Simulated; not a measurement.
All-electron atom: Be II in 1s1 2s1 3d1 (not the ground configuration).

All-electron calculation, non-relativistic Kohn-Sham, B86b exchange with PBE correlation, spin-polarised, spherical densities, point nucleus; open shells are filled with parallel spins first. Program: a radial shooting solver on a logarithmic mesh with Libxc functionals.

Energy parts (hartree):
part                     energy
total                  -9.55604
kinetic                 9.53916
electron-nucleus      -20.21781
Hartree                 2.81463
exchange-correlation   -1.69202

Orbitals (lengths in bohr, moments of r in powers of bohr; r(max) is where P^2 peaks; r(90%) holds 90 % of the orbital's charge):
| orbital | occ. | eigenvalue (hartree) | <r^2> | r(90%) | r(max) |
|---|---|---|---|---|---|
| 1s up | 1 | -6.14852 | 0.1940 | 0.677 | 0.2493 |
| 2s up | 1 | -0.88610 | 3.716 | 2.74 | 1.499 |
| 3d up | 1 | -0.17306 | 24.48 | 7.07 | 3.893 |

The highest occupied level is 3d up at -4.709 eV. The density falls to 0.001 e/bohr^3 at r = 4.30 bohr. The electron density at the nucleus is 22.09 e/bohr^3. The spin density at the nucleus is 22.09 e/bohr^3 (1s 20.44, 2s 1.66), a Fermi contact field of 1.16e+03 T. Spin moment in Bohr magnetons: 3.

Run time: the run behind this took 0.08 s of wall time on one thread (processor not recorded).
